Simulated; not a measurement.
Reaction (cleavage of the Ga–Ge bond): `[BH2][GaH][GeH2][CH3]` + `CCO` → `[BH2][GaH][O]CC` + `[CH3][GeH3]`

Program: an electronic-structure code. Geometries: PBE0-D4/def2-TZVP. ΔE: electronic, gas phase. CCSD(T)/CBS adds triple-zeta CCSD(T) − MP2 to the extrapolated MP2 energy (def2 sets, frozen cores). For Ga, Ge outer-core shells are correlated without core-valence functions, which leaves a few kJ/mol of doubt a bond. Scalar relativity is left out up to krypton. One conformer a species, not always the lowest.

```json
{"level": "SCS-MP2/def2-TZVPP", "ΔE (eV)": "-0.43"}
{"level": "MP2/def2-QZVPP", "ΔE (eV)": "-0.37"}
```

Task: What does CCSD(T)/CBS give? (Best estimate.)

Result: Computed: -0.32 eV. The listed levels differ from it by -0.11, -0.05 eV.

Largest T1 diagnostic among the species: 0.014.

In def2-TZVPP, CCSD(T) changes the Hartree–Fock value by +0.09 eV (the triples alone add −0.01 eV) and MP2 changes it by +0.06 eV.

CCSD(T)/CBS has its own doubt, a few kJ/mol and more with outer-core shells, so smaller differences from it don't rank the levels.

Wall-clock times of runs on species here: PBE0-D4/def2-TZVP vibrational analysis (3 runs), 63 s to 1.8 min each. They ran on 2 threads of AMD EPYC 7R13 (where recorded), plus one NVIDIA H100 GPU for one of the runs. Some shared hosts and GPUs; development build.
